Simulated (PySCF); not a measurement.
Ce(NC)4 at several levels of theory

Computed with PySCF 2.14.0 (density fitting, no spin-orbit coupling) at the geometry relaxed with r2SCAN:

```xyz
9
Ce(NC)4 (singlet)
Ce    0.0000    0.0000    0.0000
N     1.2764    1.2764    1.2764
C     1.9670    1.9670    1.9670
N    -1.2764   -1.2764    1.2764
C    -1.9670   -1.9670    1.9670
N     1.2764   -1.2764   -1.2764
C     1.9670   -1.9670   -1.9670
N    -1.2764    1.2764   -1.2764
C    -1.9670    1.9670   -1.9670
```

```json
{"level": "r2SCAN", "basis": "Ce lcecp-2-SVP with ECP46, N def2-SVP, C def2-SVP", "state": "singlet", "HOMO (eV)": "–", "gap (eV)": "–", "charge on Ce1 (e)": "1.74", "population of f-type functions on Ce1 (polarisation alone where 4f lies in the core)": "0.12", "dipole about the centre of mass (D)": "0.00", "largest force component (eV/Å)": "0.01"}
{"level": "PBE0", "basis": "the same", "state": "singlet", "HOMO (eV)": "–", "gap (eV)": "–", "charge on Ce1 (e)": "1.80", "population of f-type functions on Ce1 (polarisation alone where 4f lies in the core)": "0.13", "dipole about the centre of mass (D)": "0.00", "largest force component (eV/Å)": "0.27"}
{"level": "PBE", "basis": "the same", "state": "singlet", "HOMO (eV)": "–", "gap (eV)": "–", "charge on Ce1 (e)": "1.55", "population of f-type functions on Ce1 (polarisation alone where 4f lies in the core)": "0.12", "dipole about the centre of mass (D)": "0.00", "largest force component (eV/Å)": "0.49"}
{"level": "wB97X", "basis": "the same", "state": "singlet", "HOMO (eV)": "–", "gap (eV)": "–", "charge on Ce1 (e)": "1.83", "population of f-type functions on Ce1 (polarisation alone where 4f lies in the core)": "0.13", "dipole about the centre of mass (D)": "0.00", "largest force component (eV/Å)": "0.39"}
{"level": "r2SCAN", "basis": "Ce lcecp-2-TZVP with ECP46, N def2-TZVP, C def2-TZVP", "state": "singlet", "HOMO (eV)": "–", "gap (eV)": "–", "charge on Ce1 (e)": "1.90", "population of f-type functions on Ce1 (polarisation alone where 4f lies in the core)": "0.13", "dipole about the centre of mass (D)": "0.00", "largest force component (eV/Å)": "0.63"}
{"level": "r2SCAN", "basis": "Ce x2c-SVPall, N x2c-SVPall, C x2c-SVPall", "state": "singlet", "HOMO (eV)": "-8.37", "gap (eV)": "1.06", "charge on Ce1 (e)": "1.13", "population of f-type functions on Ce1 (polarisation alone where 4f lies in the core)": "0.95", "dipole about the centre of mass (D)": "0.00", "largest force component (eV/Å)": "0.30"}
```

In the lcecp rows the 4f levels are missing from HOMO and gap, and the state counts the valence alone.

Charges are Mulliken's, which hang on the basis. The relaxation used the grid (50, 194), these runs (75, 302) or, all-electron (x2c bases, spin-free X2C Hamiltonian), (99, 590).

Q: What does B3LYP with Ce lcecp-2-SVP with ECP46, N def2-SVP, C def2-SVP give here?

A: state singlet, charge on Ce1 (e) 1.68, population of f-type functions on Ce1 (polarisation alone where 4f lies in the core) 0.12, dipole about the centre of mass (D) 0.00, largest force component (eV/Å) 0.19. Time: 6.9 s on 4 threads of Arm Neoverse V1, on a shared host, from an already converged density.

No frequency check is given that shows the relaxed geometry to be a minimum.
